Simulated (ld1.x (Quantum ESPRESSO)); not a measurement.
# Building the PAW potential for Bi (Z = 83) (LDA (PZ), scalar-relativistic).

| Item | Value |
| --- | --- |
| Element | Bi (Z = 83) |
| Generator | ld1.x (Quantum ESPRESSO) 7.5 |
| Type | PAW |
| Functional | LDA (PZ) |
| Relativity | scalar-relativistic |
| Frozen core | [Kr] 4d10 4f14 |
| Valence charge | 23 |
| Reference configuration | 5s2 5p6 5d10 6s1 6p4 |
| Partial waves | 5s (bound): rcut 1.05, rcutus 1.25 bohr; 6s (bound): rcut 1.05, rcutus 1.25 bohr; 5p (bound): rcut 1.30, rcutus 1.40 bohr; 6p (bound): rcut 1.30, rcutus 1.40 bohr; 5d (bound): rcut 1.75, rcutus 2.05 bohr; 5d channel at -0.3 Ry: rcut 1.75, rcutus 2.05 bohr |
| Local potential | all-electron potential smoothed inside 2.00 bohr (lloc = -2) |
| Core correction | a·sin(br)/r model core, default radius (ld1.x builds one for every PAW set, though the input has nlcc=.false.) |
| Augmentation charge | PSQ, inside the norm-conserving radii |

Q: Does this generation succeed?

A: No. ld1.x (Quantum ESPRESSO) 7.5 stopped with "new_paw_hamiltonian: negative rho": the spherical valence density built from the smooth waves and the augmentation charge turned negative at some radius.

The run behind this lasted 0.19 s of wall time on one thread (processor not recorded).
